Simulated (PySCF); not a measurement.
**Radial density of Th⁷⁴⁺ (thorium, charge +74)**

TPSS, [Ne] 3s2 3p4, high-spin 3P determinant. Computed with PySCF 2.14 in an even-tempered Gaussian basis (17 s from 24 bohr⁻², ratio 2.5; 13 p from 31 bohr⁻², ratio 2.5; 4 d from 120 bohr⁻², ratio 2.7; 4 f from 190 bohr⁻², ratio 2.7), with scalar relativity by spin-free X2C-1e.

| r (bohr) | 4πr²ρ (e/bohr) | 4πr²(ρα − ρβ) |
| --- | --- | --- |
| 0.0185 | 107.9 | 4.4097 |
| 0.0311 | 141.4 | 6.9431 |
| 0.0523 | 138.1 | 1.7732 |
| 0.0879 | 56.41 | 5.3554 |
| 0.148 | 52.16 | 16.5415 |
| 0.249 | 6.169 | 2.1469 |
| 0.418 | 0.02579 | 0.0086 |

Densities and radii are taken from the X2C orbitals without a picture-change correction, which distorts them close to the nucleus.

Spin-orbit coupling is strong in this species (close to jj coupling), so the high-spin LS determinant is a model state, not a physical level.
